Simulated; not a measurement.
# Nudged elastic band run: C$_{2}$H$_{9}$BO$_{2}$Si

Input:

```yaml
crystal:
  periodic: [false, false, false]
  atoms:
    - { symbol: C, position_ang: [1.884167, -1.025984, 2.487451] }
    - { symbol: O, position_ang: [0.657522, -0.565111, 1.87055] }
    - { symbol: B, position_ang: [0.412885, -0.617809, 0.52396] }
    - { symbol: O, position_ang: [-0.794753, -0.141413, 0.072906] }
    - { symbol: C, position_ang: [-1.180323, -0.129227, -1.335721] }
    - { symbol: Si, position_ang: [-1.512581, 1.700359, -1.869342] }
    - { symbol: H, position_ang: [2.578515, -1.438032, 1.745956] }
    - { symbol: H, position_ang: [1.633989, -1.796014, 3.221395] }
    - { symbol: H, position_ang: [2.354364, -0.182174, 2.99863] }
    - { symbol: H, position_ang: [1.223629, -1.0642, -0.240971] }
    - { symbol: H, position_ang: [-0.398948, -0.58715, -1.956527] }
    - { symbol: H, position_ang: [-2.090696, -0.728601, -1.435591] }
    - { symbol: H, position_ang: [-0.255323, 2.503693, -1.708807] }
    - { symbol: H, position_ang: [-1.932632, 1.727522, -3.315525] }
    - { symbol: H, position_ang: [-2.601614, 2.29334, -1.028864] }
basis:
  gaussian: { orbitals: "6-31G" }
hamiltonian:
  xc: b3lyp
neb:
  order_check: false
  images: 9
  f_tol: 0.05
  max_iterations: 17
  initial_path: idpp
  final_atoms:
    - { symbol: C, position_ang: [2.08186706, -0.98184254, 1.74689003] }
    - { symbol: O, position_ang: [1.01920069, -0.71219842, 0.79828259] }
    - { symbol: B, position_ang: [-0.30817993, -0.57897219, 1.14791066] }
    - { symbol: O, position_ang: [-1.25119755, -0.33431516, 0.18121303] }
    - { symbol: C, position_ang: [-0.9326239, -0.19386719, -1.247701] }
    - { symbol: Si, position_ang: [-1.31875316, 1.62186621, -1.78619651] }
    - { symbol: H, position_ang: [1.69700712, -1.02831286, 2.77167015] }
    - { symbol: H, position_ang: [2.82498437, -0.18421342, 1.67039607] }
    - { symbol: H, position_ang: [2.54803195, -1.93595437, 1.48752574] }
    - { symbol: H, position_ang: [-0.67828342, -0.66925576, 2.27721304] }
    - { symbol: H, position_ang: [0.11503167, -0.45253321, -1.42954224] }
    - { symbol: H, position_ang: [-1.57147014, -0.89898042, -1.78736563] }
    - { symbol: H, position_ang: [-0.48453574, 2.57531096, -0.98171632] }
    - { symbol: H, position_ang: [-0.99184946, 1.79435631, -3.24634718] }
    - { symbol: H, position_ang: [-2.77102855, 1.92811108, -1.57273243] }
```

Run as:

```bash
$ dft run input.yaml --threads 1 --pin off --max-ram 2048MiB --backend cpu --events-out ev --progress --plain --runs-dir out
```

Output, in part (warnings, iteration lines, the closing report on the highest movable image, with atoms numbered from 0):

```
NEB end point (image 0): max|allowed force component| = 4.942e-3 eV/Å (the criterion of neb.relax_end_points is 1.000e-2)
NEB end point (image 10): max|allowed force component| = 1.051e-2 eV/Å (the criterion of neb.relax_end_points is 1.000e-2)
NEB iter   1: max|band force component| = 9.872e-1 eV/Å  barrier→ = 0.5073 eV  barrier← = 0.6114 eV  Δτ_max = 0.1649 Å  (281 SCF iters)
NEB iter   2: max|band force component| = 4.375e-1 eV/Å  barrier→ = 0.4237 eV  barrier← = 0.5278 eV  CI = image 5  Δτ_max = 0.1988 Å  (253 SCF iters)
NEB iter   3: max|band force component| = 7.861e-1 eV/Å  barrier→ = 0.4117 eV  barrier← = 0.5158 eV  CI = image 5  Δτ_max = 0.1007 Å  (251 SCF iters)
NEB iter   4: max|band force component| = 4.833e-1 eV/Å  barrier→ = 0.4052 eV  barrier← = 0.5093 eV  CI = image 5  Δτ_max = 0.1024 Å  (251 SCF iters)
NEB iter   5: max|band force component| = 3.534e-1 eV/Å  barrier→ = 0.4024 eV  barrier← = 0.5065 eV  CI = image 5  Δτ_max = 0.0955 Å  (254 SCF iters)
NEB iter   6: max|band force component| = 2.712e-1 eV/Å  barrier→ = 0.3989 eV  barrier← = 0.5030 eV  CI = image 5  Δτ_max = 0.0658 Å  (259 SCF iters)
NEB iter   7: max|band force component| = 1.096e-1 eV/Å  barrier→ = 0.3948 eV  barrier← = 0.4989 eV  CI = image 5  Δτ_max = 0.0616 Å  (250 SCF iters)
NEB iter   8: max|band force component| = 6.408e-2 eV/Å  barrier→ = 0.3916 eV  barrier← = 0.4958 eV  CI = image 5  Δτ_max = 0.0937 Å  (245 SCF iters)
NEB iter   9: max|band force component| = 6.641e-2 eV/Å  barrier→ = 0.3886 eV  barrier← = 0.4927 eV  CI = image 5  Δτ_max = 0.0471 Å  (242 SCF iters)
NEB iter  10: max|band force component| = 8.451e-2 eV/Å  barrier→ = 0.3868 eV  barrier← = 0.4909 eV  CI = image 5  Δτ_max = 0.0235 Å  (250 SCF iters)
NEB iter  11: max|band force component| = 1.512e-1 eV/Å  barrier→ = 0.3858 eV  barrier← = 0.4899 eV  CI = image 5  Δτ_max = 0.0118 Å  (249 SCF iters)
NEB iter  12: max|band force component| = 6.824e-2 eV/Å  barrier→ = 0.3853 eV  barrier← = 0.4894 eV  CI = image 5  Δτ_max = 0.0236 Å  (230 SCF iters)
NEB iter  13: max|band force component| = 4.362e-2 eV/Å  barrier→ = 0.3843 eV  barrier← = 0.4884 eV  CI = image 5  Δτ_max = 0.0000 Å  (484 SCF iters)
Total energy: -14867.26223185 eV, -546.3618096283 hartree
Atom 0 at     2.386996    -0.920962     1.852608 Å, force    -0.001714    -0.000652    -0.000301 eV/Å
Atom 1 at     1.266832    -0.346057     1.131177 Å, force     0.001573    -0.003993    -0.002027 eV/Å
Atom 2 at     0.345472    -1.086957     0.429152 Å, force     0.026242    -0.000910    -0.016939 eV/Å
Atom 3 at    -0.737798    -0.445486    -0.121111 Å, force    -0.016625     0.024676     0.015854 eV/Å
Atom 4 at    -1.039836     0.129995    -1.416163 Å, force    -0.000023    -0.007410    -0.006247 eV/Å
Atom 5 at    -2.053255     1.754443    -1.131096 Å, force     0.002528    -0.007673     0.004040 eV/Å
Atom 6 at     2.430550    -2.008279     1.723696 Å, force    -0.000616    -0.001130    -0.000026 eV/Å
Atom 7 at     2.274818    -0.680663     2.912656 Å, force     0.002818    -0.001420     0.000533 eV/Å
Atom 8 at     3.307061    -0.467943     1.475814 Å, force    -0.000290    -0.001302    -0.000117 eV/Å
Atom 9 at     0.484356    -2.277090     0.348242 Å, force    -0.015962    -0.003980     0.010346 eV/Å
Atom 10 at    -0.115816     0.353430    -1.963949 Å, force     0.002581     0.009397     0.003984 eV/Å
Atom 11 at    -1.617174    -0.591600    -2.007341 Å, force     0.004933    -0.000991    -0.005458 eV/Å
Atom 12 at    -1.219240     2.746624    -0.378587 Å, force    -0.005619     0.001145    -0.001410 eV/Å
Atom 13 at    -2.433547     2.340958    -2.466671 Å, force    -0.001606    -0.003119     0.000110 eV/Å
Atom 14 at    -3.301218     1.448785    -0.358927 Å, force     0.001782    -0.002639    -0.002342 eV/Å
Dipole moment:     0.341806    -0.167581    -0.147317 e Å
```

The forces met the threshold. A vibrational analysis at the climbing image gives one clearly imaginary mode, 205i cm⁻¹, and a faint second one (26i cm⁻¹) that may be numerical noise or a soft torsion: probably a first-order saddle point. Limits of this set-up: no polarisation functions.

Final band (atoms are numbered from 1 in the order of the input):

```tsv
image	path coordinate (Å)	energy (eV)	dihedral O2–B3–O4–C5 (°)
0	0.00	0.00	180
1	0.89	0.01	180
2	1.79	0.03	177
3	2.68	0.09	166
4	3.57	0.23	140
5	4.46	0.38	94
6	5.27	0.20	40
7	6.07	-0.01	12
8	6.88	-0.08	3
9	7.69	-0.10	1
10	8.50	-0.10	0
```

Time of the run: 12 min on 1 thread of Intel(R) Xeon(R) Platinum 8259CL CPU @ 2.50GHz (Skylake/Cascade Lake), with other jobs on the host, peak memory 0.2 GiB.
